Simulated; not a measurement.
Consider the cleavage of the B–Al bond: `[CH3][AlH][BH]N` + H₂Se → `NB[SeH]` + `[CH3][AlH2]`.

Gas-phase electronic energies from the program, PBE0-D4/def2-TZVP geometries. CBS: MP2 limit from def2 TZ/QZ plus the TZ coupled-cluster correction, frozen cores. This one scheme is used for every species. Functionals use def2-TZVPP. B3LYP here is the variant with VWN-RPA as its local correlation; programs differ in this. For Se outer-core shells are correlated without core-valence functions, which leaves a few kJ/mol of doubt a bond. Scalar relativity is left out up to krypton. Each species was taken in one conformer, which may not be the lowest.

`[CH3][AlH][BH]N`:

Cartesian coordinates in Å:
```
C 0.343 -1.243 -1.933
Al 0.557 -0.458 -0.151
B -0.771 0.941 0.783
N -0.467 1.394 2.062
H 1.220 -1.034 -2.557
H -0.541 -0.883 -2.464
H 0.274 -2.335 -1.866
H 1.857 -0.918 0.677
H -1.781 1.386 0.301
H -1.038 2.051 2.572
H 0.347 1.100 2.577
```

H₂Se:

```xyz
3

Se   -0.340    0.576   -0.145
H    -0.201   -0.261    1.052
H     0.542   -0.314   -0.907
```

`NB[SeH]`:

Cartesian coordinates in Å:
```
N 0.819 -0.035 0.900
B -0.074 -0.269 -0.139
Se -1.074 1.214 -0.931
H 1.345 -0.780 1.323
H 1.005 0.869 1.299
H -0.236 -1.374 -0.555
H -1.785 0.374 -1.897
```

`[CH3][AlH2]`:

Cartesian coordinates in Å:
```
C -0.602 0.556 0.359
Al 0.687 -0.667 -0.443
H -1.453 0.036 0.806
H -0.119 1.121 1.166
H -0.981 1.293 -0.354
H 0.859 -2.145 0.116
H 1.610 -0.193 -1.649
```

```
             level  ΔE (kcal/mol)
            B97M-V          -25.5
          B3LYP-D4          -22.7
    MP2/def2-TZVPP          -25.3
CCSD(T)/def2-TZVPP          -22.6
```

(1) What does CCSD(T)/CBS give? (Estimate.)

Largest T1 diagnostic among the species: 0.012.

Answers

(1) Computed: -23.0 kcal/mol. The listed levels differ from it by -2.5, 0.3, -2.3, 0.4 kcal/mol.

At CCSD(T), def2-SVP lies +0.7 kcal/mol from the extrapolated value and def2-TZVPP +0.4 kcal/mol. From BLYP to BHLYP (50 % exact exchange), in def2-TZVPP and without D4, ΔE moves by −2.1 kcal/mol.

CCSD(T)/CBS has its own doubt, a few kJ/mol and more with outer-core shells, so smaller differences from it don't rank the levels.

Wall times of runs on species here (3 to 11 atoms): CCSD(T)/def2-SVP single point (4 runs), 0.51 to 6.5 s each; PBE0-D4/def2-TZVPP single point (4 runs), 0.56 to 6 s each; B3LYP-D4/def2-TZVPP single point (4 runs), 0.81 to 9.5 s each; PBE0-D4/def2-TZVP relaxation (4 runs), 3.7 s to 2.1 min each; CCSD(T)/def2-TZVPP single point (4 runs), 1.4 s to 11 min each; PBE0-D4/def2-TZVP vibrational analysis (4 runs), 4.5 s to 4.4 min each. They ran on 2 threads of various AMD EPYC and Arm Neoverse processors (where recorded). Some hosts were shared, so the times are rough. The program was a development build.
